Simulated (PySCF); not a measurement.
Ti(CH2SiMe3)2Cl2, C8H22Cl2Si2Ti (singlet state).
Geometry (PBE0-D3(BJ)/def2-SVP, Å), atoms numbered from 1 in this order:
```xyz
35
C8H22Cl2Si2Ti angstrom
Ti    -0.0482   -0.5861   -0.0093
C     -0.3382    0.0092    1.8834
Si    -2.1509    0.1925    2.4160
C     -3.2177   -1.1015    1.5598
C     -2.2543   -0.0563    4.2800
C     -2.7341    1.9194    1.9624
H      0.1724   -0.7831    2.4660
H      0.2117    0.9584    2.0202
H     -3.2559   -0.9343    0.4717
H     -4.2504   -1.0534    1.9411
H     -2.8362   -2.1199    1.7322
H     -1.9238   -1.0684    4.5624
H     -1.6205    0.6694    4.8134
H     -3.2900    0.0719    4.6342
H     -2.1595    2.6877    2.5040
H     -2.6183    2.1000    0.8831
H     -3.7973    2.0517    2.2186
C      1.8461   -0.1181   -0.4688
Si     2.2470   -0.0669   -2.3233
C      1.8352    1.6421   -2.9852
C      4.0846   -0.4149   -2.5463
C      1.2566   -1.3784   -3.2417
H      2.0738    0.8491    0.0149
H      2.4205   -0.9187    0.0377
H      0.7771    1.8894   -2.8084
H      2.0209    1.6911   -4.0700
H      2.4549    2.4147   -2.5029
H      4.6978    0.3180   -1.9989
H      4.3440   -1.4191   -2.1752
H      4.3639   -0.3654   -3.6112
H      1.4090   -2.3795   -2.8095
H      0.1774   -1.1598   -3.2146
H      1.5632   -1.4125   -4.2997
Cl    -1.3477    0.6514   -1.2908
Cl    -0.2580   -2.7766   -0.0957
```

Method used: PBE0-D3(BJ)/def2-SVP geometry optimisation, gas phase (PySCF 2.14.0).

(1) Which atoms are bound to Ti1, and at what distances?

(2) List the angles at Ti1.

(3) What is the shape at Ti1?

(4) What are the other bond lengths?

(5) Give some angles away from the centre.

(6) What are the rotational constants (commonest isotopes, rigid rotor)?

## Answers

(1) 4 atoms: C18 2.005 Å, C2 2.005 Å, Cl35 2.202 Å, Cl34 2.205 Å. The nearest atom not counted as bound is H24, at 2.49 Å (others tie with it).

(2) 
```tsv
angle	degrees	distance of the outer atoms (Å)
Cl34–Ti1–Cl35	118.6	3.79
C2–Ti1–Cl35	108.6	3.42
C18–Ti1–Cl35	108.3	3.41
C2–Ti1–Cl34	107.3	3.39
C18–Ti1–Cl34	107.0	3.39
C2–Ti1–C18	106.5	3.21
```

(3) Distorted tetrahedral: angles from 106.5° to 118.6°; τ4 = (360° − α − β)/141° = 0.94 with α and β the two widest (0 for a square, 1 for a tetrahedron).

(4) C2–Si3, C18–Si19 1.898 Å; Si3–C4 and 5 like bonds 1.882 Å. (A selection.)

(5) Ti1–C2–Si3 115.6°, C2–Si3–C4 110.3°, C4–Si3–C5 109.2°, C18–Si19–C21 108.5°.

(6) A = 707.6, B = 222.5, C = 206.5 MHz: a near-prolate asymmetric top.

Point group: Cs (every atom within 0.08 Å of its image). Charge 0, singlet. No frequency check.

Time and hardware: the PBE0-D3(BJ)/def2-SVP geometry optimisation behind this (35 atoms in its input) took 17 min of wall time on 2 threads of AMD EPYC 9R45, with a peak memory of 3.5 GiB. The host was shared with other jobs, which can slow a run.
